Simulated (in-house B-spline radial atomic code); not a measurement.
The outermost shell (largest non-relativistic mean radius) with and without relativity; Dirac values are averaged over j. Computed with a radial B-spline atomic code at the basis-set limit: non-relativistic Hartree-Fock and Dirac-Hartree-Fock, averages of the configuration (point nuclei without relativity, finite nuclei with it).

```csv
ion,configuration,outermost shell,radius non-relativistic (bohr),radius Dirac (bohr),radius change (%),level non-relativistic (eV),level Dirac (eV),spin-orbit splitting (eV)
S5+,[Ne] 3s1,3s,1.4296,1.4255,-0.28885,-87.377,-87.62,-
Ce5+,[Kr] 4d10 5s2 5p5,5p,1.6334,1.611,-1.3701,-78.765,-79.579,3.5565
Sm5+,[Xe] 4f3,5p,1.5013,1.4739,-1.8208,-86.650,-87.982,5.0076
Os5+,[Xe] 4f14 5d3,5d,1.462,1.4783,1.11,-70.675,-69.082,1.4008
Rn5+,[Xe] 4f14 5d10 6s2 6p1,6p,2.1143,2.0372,-3.6499,-58.874,-60.666,5.6301
```

Time and hardware: 10 timed runs behind this took 0.03 to 1.8 s of wall time each (median 0.35 s), on one thread (processor not recorded).
